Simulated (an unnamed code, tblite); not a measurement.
Removing an electron: MoCp(NO)2H (C₅H₆MoN₂O₂). The state is a singlet with charge 0. Geometry: PBE0-D4/def2-SVP. The unnamed code, gas phase; energy differences of separate SCF runs; the oxidised species was run as a doublet alone.

Cartesian coordinates in Å:
```
Mo -0.0495 0.8457 0.2212
C 1.3071 -1.0806 -0.0856
C 0.5340 -0.8836 -1.2661
C -0.8353 -1.0532 -0.9271
C -0.9097 -1.3560 0.4635
C 0.4130 -1.3709 0.9787
H 2.3927 -1.0262 -0.0124
H 0.9255 -0.6569 -2.2571
H -1.6791 -0.9799 -1.6122
H -1.8197 -1.5494 1.0303
H 0.6937 -1.5744 2.0103
N -1.5236 1.8933 0.3256
O -2.5094 2.5064 0.3466
N 1.0064 2.2122 -0.3254
O 1.7090 3.0385 -0.7400
H 0.3447 1.0351 1.8496
```

In the def2 sets Mo takes a core potential; there is no spin–orbit coupling. The xTB rows come from tblite.

Task: Estimate orbital energies and vertical ionisation energies at: GFN1-xTB; GFN2-xTB; PBE-D4/def2-TZVP; r2SCAN-D4/def2-TZVP; PBE0-D4/def2-TZVP.

Result: 
```tsv
level	−HOMO (eV)	vertical IE (eV)	−LUMO (eV)	HOMO–LUMO gap (eV)	remarks
GFN1-xTB	11.47	14.14	10.00	1.47	–
GFN2-xTB	10.19	12.93	9.04	1.14	–
PBE-D4/def2-TZVP	5.28	7.90	3.55	1.72	–
r2SCAN-D4/def2-TZVP	5.46	7.95	3.51	1.95	–
PBE0-D4/def2-TZVP	6.38	8.05	2.71	3.67	spin-contaminated (⟨S²⟩ 0.85) (+1 doublet)
```

  Raw xTB energy differences between charge states are shifted by several eV; the methods need an empirical correction for them.

Time and hardware: 10 timed runs behind this (inputs of 16 atoms), on 1 to 4 threads of Arm Neoverse V2. Among them: PBE0-D4/def2-TZVP single point in the unnamed code (2 runs), 18 s to 2.3 min each on 4 threads. The hosts were shared, so the times are rough. The unnamed code was a development build.
